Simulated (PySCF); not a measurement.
**Magnetisability: `C=CC(C)(C)CC`, C₇H₁₄**

Molfile (atoms numbered from 1):
```
C7H14
     RDKit          3D

 21 20  0  0  0  0  0  0  0  0999 V2000
   -1.7296    1.1036    1.1759 C   0  0  0  0  0  0  0  0  0  0  0  0
   -0.8623    0.1136    1.0832 C   0  0  0  0  0  0  0  0  0  0  0  0
   -0.1832   -0.3936   -0.1617 C   0  0  0  0  0  0  0  0  0  0  0  0
   -0.5389    0.4197   -1.4056 C   0  0  0  0  0  0  0  0  0  0  0  0
   -0.6360   -1.8464   -0.3778 C   0  0  0  0  0  0  0  0  0  0  0  0
    1.3415   -0.3900    0.0710 C   0  0  0  0  0  0  0  0  0  0  0  0
    1.9214    0.9931    0.3464 C   0  0  0  0  0  0  0  0  0  0  0  0
   -2.1663    1.3802    2.1214 H   0  0  0  0  0  0  0  0  0  0  0  0
   -2.0472    1.6841    0.3275 H   0  0  0  0  0  0  0  0  0  0  0  0
   -0.5863   -0.4329    1.9778 H   0  0  0  0  0  0  0  0  0  0  0  0
   -1.5977    0.3206   -1.6331 H   0  0  0  0  0  0  0  0  0  0  0  0
    0.0289    0.0550   -2.2590 H   0  0  0  0  0  0  0  0  0  0  0  0
   -0.3124    1.4726   -1.2660 H   0  0  0  0  0  0  0  0  0  0  0  0
   -0.3794   -2.4631    0.4811 H   0  0  0  0  0  0  0  0  0  0  0  0
   -0.1540   -2.2654   -1.2587 H   0  0  0  0  0  0  0  0  0  0  0  0
   -1.7139   -1.8888   -0.5203 H   0  0  0  0  0  0  0  0  0  0  0  0
    1.5620   -1.0392    0.9222 H   0  0  0  0  0  0  0  0  0  0  0  0
    1.8326   -0.8207   -0.8050 H   0  0  0  0  0  0  0  0  0  0  0  0
    2.9739    0.9113    0.6103 H   0  0  0  0  0  0  0  0  0  0  0  0
    1.8428    1.6333   -0.5281 H   0  0  0  0  0  0  0  0  0  0  0  0
    1.3951    1.4702    1.1704 H   0  0  0  0  0  0  0  0  0  0  0  0
  1  2  2  0
  2  3  1  0
  3  4  1  0
  3  5  1  0
  3  6  1  0
  6  7  1  0
  1  8  1  0
  1  9  1  0
  2 10  1  0
  4 11  1  0
  4 12  1  0
  4 13  1  0
  5 14  1  0
  5 15  1  0
  5 16  1  0
  6 17  1  0
  6 18  1  0
  7 19  1  0
  7 20  1  0
  7 21  1  0
M  END
```

Level of theory: GIAO CAM-B3LYP/pcSseg-1 magnetisability, rotational g tensor and spin-rotation constants, non-relativistic, gas phase (PySCF 2.14.0). Geometry: GFN2-xTB.

Q: How diamagnetic is it, and how anisotropic?

A: Isotropic -1366 × 10⁻³⁰ J/T², or -82.3 × 10⁻⁶ cm³/mol; principal values -1514, -1303, -1280 × 10⁻³⁰ J/T², anisotropy 224 × 10⁻³⁰ J/T² (root of half the summed squared differences of the principal values). The susceptibility is in cgs units.

Q: Split it along the inertial axes a, b, c into diamagnetic and paramagnetic parts about the centre of mass, with the quadrupole moment.

A: 
| axis | χ (10⁻⁶ cm³/mol) | diamagnetic (10⁻⁶ cm³/mol) | paramagnetic (10⁻⁶ cm³/mol) | summed x² of all electrons (Å²) | quadrupole Θ (D Å) |
| --- | --- | --- | --- | --- | --- |
| a | -84.0 | -580.1 | 496.1 | 105.8 | -0.88 |
| b | -85.2 | -664.0 | 578.8 | 86.0 | -0.80 |
| c | -77.6 | -813.6 | 736.1 | 50.7 | +1.69 |

Anisotropies 2χaa − χbb − χcc = -5.4 and 2χbb − χaa − χcc = -8.7 × 10⁻⁶ cm³/mol. Θ is traceless in Buckingham's convention.

Q: And the rotational g tensor?

A: 
| axis | rotational constant (GHz) | g | nuclear part | electronic part |
| --- | --- | --- | --- | --- |
| a | 2.7877 | +0.0005 | 0.6502 | -0.6497 |
| b | 2.3271 | +0.0016 | 0.6344 | -0.6328 |
| c | 1.8213 | -0.0065 | 0.6233 | -0.6299 |

Asymmetric top; isotopes 12C, 1H; no vibrational averaging.

Run time: the PySCF run behind this (21 atoms in its input) needed 42 s on one thread of Arm Neoverse V2, with a peak memory of 1 GiB. The host was shared, so the time is rough.
